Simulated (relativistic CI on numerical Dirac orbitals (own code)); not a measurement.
Energy levels of Cf²⁺

Calculated at this level of theory: Dirac-Coulomb-Breit CI, orbitals from a KLI potential per configuration, QED by a radiative potential, valence Slater integrals scaled by 0.8 (own radial code, finite nucleus).

CI space (outside the closed core [Rn]): 5f10.

The lowest level is 5f10 5I_8, with 76 % of that term; Hund's rules for 5f10 give 5I with J = 8, in agreement.

```
No.  Configuration  Term   J  E (cm⁻¹)   %  Landé g
  1           5f10    5I   8       0.0  76    1.217
  2           5f10    5I   7    8940.7  89    1.161
  3           5f10    3G   5    9979.7  41    1.196
  4           5f10    5I   6   11697.6  54    1.113
  5           5f10    3D   2   12105.0  28    1.279
  6           5f10    5F   4   15894.7  22    1.019
  7           5f10    5I   5   16423.5  50    1.064
  8           5f10    5F   4   16720.8  37    1.074
  9           5f10    3K   8   16888.1  40    1.095
 10           5f10    5G   6   19001.6  63    1.244
 11           5f10    5S   2   19428.3  50    1.561
 12           5f10    3G   4   20282.6  29    1.141
 13           5f10    5F   3   20385.8  66    1.237
 14           5f10    3D   1   21042.8  45    0.406
 15           5f10    5F   5   22038.3  35    1.257
 16           5f10    3L   9   22707.1  84    1.094
 17           5f10    3K   7   23452.8  56    1.027
 18           5f10    3F   2   24166.8  44    0.811
 19           5f10    3F   4   24705.1  27    1.089
 20           5f10    5G   3   25839.3  40    1.041
 21           5f10    3H   6   25844.1  55    1.150
 22           5f10    3M  10   27029.0  93    1.092
 23           5f10    5G   5   27532.0  43    1.111
 24           5f10    3K   6   27971.8  50    0.960
 25           5f10    5F   2   29700.1  56    1.149
 26           5f10    3D   3   29904.7  31    1.259
 27           5f10    1L   8   31037.8  46    1.005
 28           5f10    3P   0   31257.6  81         
 29           5f10    3I   5   31275.1  38    1.003
 30           5f10    3P   1   31734.9  69    1.091
```

Energies count from the lowest computed level.

The mean weight of the leading LS term, summed over parents, in these 30 levels is 51 %, and that of the leading jj configuration (from the same eigenvectors) 69 %, so jj coupling describes them better and the LS labels are nominal.

One configuration and one scale for all Slater integrals: terms of lower spin can come out thousands of cm⁻¹ low, and their order can be wrong.

LS names give the leading component of a level, which can be under half, so a name can repeat, a term be missing and a line seem to break the LS rules.

Run time: the run behind this took 0.45 s on one thread (processor not recorded).
